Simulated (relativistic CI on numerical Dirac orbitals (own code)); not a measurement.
Level scheme of Sg83+

Computed by Dirac-Coulomb-Breit CI, KLI orbitals optimised for each configuration, model QED (radiative potential, 1s self-energy scaled to tabulated hydrogen-like ionisation energies), unscaled Slater integrals (own radial code, finite nucleus).

CI space (outside the closed core [Ne]): 3s2 3p6 3d5, 3s2 3p5 3d6, 3s2 3p4 3d7, 3s 3p6 3d6, 3p6 3d7, 3s 3p5 3d7, 3s2 3p6 3d4 4s, 3s2 3p6 3d4 4p, 3s2 3p4 3d6 4s, 3s2 3p5 3d5 4s, 3s2 3p6 3d4 4f, 3s2 3p6 3d3 4s2, 3s2 3p6 3d4 5s, 3p6 3d6 4s, 3p6 3d5 4s2. Levels of other configurations are missing.

| No. | Configuration | Term | J | E (eV) | % | Landé g | jj configuration (%) |
| --- | --- | --- | --- | --- | --- | --- | --- |
| 41 | 3s2 3p6 3d5 | 2G | 9/2 | 1169.21 | 45 | 1.102 | 3d3/2 3d5/2^4 (100) |
| 42 | 3s2 3p6 3d5 | 2D | 5/2 | 1177.62 | 52 | 1.096 | 3d3/2 3d5/2^4 (99) |
| 43 | 3s2 3p6 3d5 | 2G | 7/2 | 1183.52 | 44 | 1.022 | 3d3/2 3d5/2^4 (100) |
| 44 | 3s2 3p6 3d5 | 2S | 1/2 | 1192.66 | 40 | 1.493 | 3d3/2 3d5/2^4 (99) |
| 45 | 3s2 3p6 3d5 | 2D | 3/2 | 1220.74 | 72 | 0.824 | 3d3/2 3d5/2^4 (99) |
| 46 | 3p5 3d6(5D) | 6F° | 11/2 | 1254.48 | 46 | 1.219 | 3p3/2^3 3d3/2^3 3d5/2^3 (99) |
| 47 | 3p5 3d6(5D) | 6F° | 9/2 | 1258.38 | 36 | 1.300 | 3p3/2^3 3d3/2^3 3d5/2^3 (99) |
| 48 | 3p5 3d6(3G) | 4H° | 13/2 | 1259.66 | 67 | 1.155 | 3p3/2^3 3d3/2^3 3d5/2^3 (100) |
| 49 | 3p5 3d6(3H) | 4I° | 15/2 | 1270.15 | 64 | 1.124 | 3p3/2^3 3d3/2^3 3d5/2^3 (100) |
| 50 | 3p5 3d6(3P) | 4P° | 5/2 | 1271.48 | 24 | 1.244 | 3p3/2^3 3d3/2^3 3d5/2^3 (99) |
| 51 | 3p5 3d6(3F) | 2D° | 3/2 | 1271.87 | 31 | 1.011 | 3p3/2^3 3d3/2^3 3d5/2^3 (100) |
| 52 | 3p5 3d6(3F) | 4F° | 7/2 | 1272.24 | 32 | 1.305 | 3p3/2^3 3d3/2^3 3d5/2^3 (100) |
| 53 | 3p5 3d6(5D) | 6D° | 9/2 | 1274.29 | 23 | 1.194 | 3p3/2^3 3d3/2^3 3d5/2^3 (100) |
| 54 | 3p5 3d6(3G) | 2F° | 7/2 | 1277.59 | 35 | 1.114 | 3p3/2^3 3d3/2^3 3d5/2^3 (100) |
| 55 | 3p5 3d6(3H) | 2I° | 13/2 | 1283.61 | 46 | 1.106 | 3p3/2^3 3d3/2^3 3d5/2^3 (100) |
| 56 | 3p5 3d6(3G) | 4G° | 11/2 | 1286.71 | 41 | 1.131 | 3p3/2^3 3d3/2^3 3d5/2^3 (100) |
| 57 | 3p5 3d6(3D) | 4P° | 1/2 | 1287.07 | 35 | 1.679 | 3p3/2^3 3d3/2^3 3d5/2^3 (99) |
| 58 | 3p5 3d6(1F) | 2G° | 9/2 | 1288.45 | 33 | 1.111 | 3p3/2^3 3d3/2^3 3d5/2^3 (100) |
| 59 | 3p5 3d6(3D) | 2P° | 3/2 | 1291.71 | 25 | 1.247 | 3p3/2^3 3d3/2^3 3d5/2^3 (99) |
| 60 | 3p5 3d6(3P) | 4D° | 7/2 | 1295.55 | 30 | 1.145 | 3p3/2^3 3d3/2^3 3d5/2^3 (100) |
| 61 | 3p5 3d6(3P) | 4D° | 5/2 | 1304.34 | 20 | 1.138 | 3p3/2^3 3d3/2^3 3d5/2^3 (99) |
| 62 | 3p5 3d6(3F) | 4G° | 9/2 | 1309.79 | 36 | 1.128 | 3p3/2^3 3d3/2^3 3d5/2^3 (100) |
| 63 | 3p5 3d6(1S) | 2P° | 3/2 | 1312.35 | 34 | 1.134 | 3p3/2^3 3d3/2^3 3d5/2^3 (99) |
| 64 | 3p5 3d6(5D) | 4D° | 5/2 | 1312.50 | 42 | 1.234 | 3p3/2^3 3d3/2^3 3d5/2^3 (100) |
| 65 | 3p5 3d6(1G) | 2H° | 11/2 | 1320.36 | 59 | 1.105 | 3p3/2^3 3d3/2^3 3d5/2^3 (100) |
| 66 | 3p5 3d6(1F) | 2F° | 7/2 | 1322.04 | 41 | 1.082 | 3p3/2^3 3d3/2^3 3d5/2^3 (100) |
| 67 | 3p5 3d6(1F) | 2F° | 5/2 | 1325.39 | 26 | 1.173 | 3p3/2^3 3d3/2^3 3d5/2^3 (99) |
| 68 | 3p5 3d6(1D) | 2F° | 7/2 | 1326.25 | 25 | 1.121 | 3p3/2^3 3d3/2^3 3d5/2^3 (99) |
| 69 | 3p5 3d6(3P) | 2D° | 3/2 | 1329.23 | 41 | 1.163 | 3p3/2^3 3d3/2^3 3d5/2^3 (100) |
| 70 | 3p5 3d6(3D) | 4P° | 1/2 | 1332.43 | 33 | 1.283 | 3p3/2^3 3d3/2^3 3d5/2^3 (99) |
| 71 | 3p5 3d6(3F) | 4D° | 5/2 | 1332.90 | 29 | 1.204 | 3p3/2^3 3d3/2^3 3d5/2^3 (99) |
| 72 | 3p5 3d6(3H) | 2H° | 11/2 | 1336.82 | 47 | 1.067 | 3p3/2^3 3d3/2^3 3d5/2^3 (100) |
| 73 | 3p5 3d6(3G) | 2G° | 9/2 | 1338.34 | 32 | 1.104 | 3p3/2^3 3d3/2^3 3d5/2^3 (100) |
| 74 | 3p5 3d6(3F) | 2F° | 5/2 | 1338.41 | 32 | 1.124 | 3p3/2^3 3d3/2^3 3d5/2^3 (99) |
| 75 | 3p5 3d6(3G) | 2F° | 7/2 | 1339.81 | 30 | 1.095 | 3p3/2^3 3d3/2^3 3d5/2^3 (99) |
| 76 | 3p5 3d6(3F) | 4D° | 3/2 | 1345.23 | 22 | 1.347 | 3p3/2^3 3d3/2^3 3d5/2^3 (99) |
| 77 | 3p5 3d6(3F) | 2G° | 7/2 | 1347.40 | 32 | 1.103 | 3p3/2^3 3d3/2^3 3d5/2^3 (100) |
| 78 | 3p5 3d6(1G) | 2G° | 9/2 | 1350.38 | 60 | 1.065 | 3p3/2^3 3d3/2^3 3d5/2^3 (100) |
| 79 | 3p5 3d6(3F) | 4D° | 1/2 | 1350.59 | 38 | 0.813 | 3p3/2^3 3d3/2^3 3d5/2^3 (99) |
| 80 | 3p5 3d6(3D) | 4P° | 3/2 | 1355.22 | 32 | 1.386 | 3p3/2^3 3d3/2^3 3d5/2^3 (99) |
| 81 | 3p5 3d6(3H) | 2G° | 9/2 | 1359.04 | 40 | 1.061 | 3p3/2^3 3d3/2^3 3d5/2^3 (99) |
| 82 | 3p5 3d6(3D) | 2D° | 5/2 | 1359.04 | 26 | 1.188 | 3p3/2^3 3d3/2^3 3d5/2^3 (100) |
| 83 | 3p5 3d6(1D) | 2F° | 7/2 | 1368.14 | 35 | 1.113 | 3p3/2^3 3d3/2^3 3d5/2^3 (99) |
| 84 | 3p5 3d6(1G) | 2F° | 5/2 | 1371.03 | 38 | 1.030 | 3p3/2^3 3d3/2^3 3d5/2^3 (99) |
| 85 | 3p5 3d6(1F) | 2D° | 3/2 | 1373.64 | 34 | 0.994 | 3p3/2^3 3d3/2^3 3d5/2^3 (99) |

Energies count from the lowest computed level; ° marks odd parity. Percentages are summed over parent terms; the parents shown are those of the largest component, closed shells are left out there. Filled j subshells are mostly left out of the jj labels.

The mean weight of the leading LS term, summed over parents, in these 45 levels is 38 %, and that of the leading jj configuration (from the same eigenvectors) 99 %, so jj coupling describes them better and the LS labels are nominal.

At this charge energies of transitions that change n are usually good to better than 1 %, and those within a shell (Δn = 0) to a few per cent.

LS names give the leading component of a level, which can be under half, so a name can repeat, a term be missing and a line seem to break the LS rules.

The run behind this took 1 s of wall time on one thread (processor not recorded).
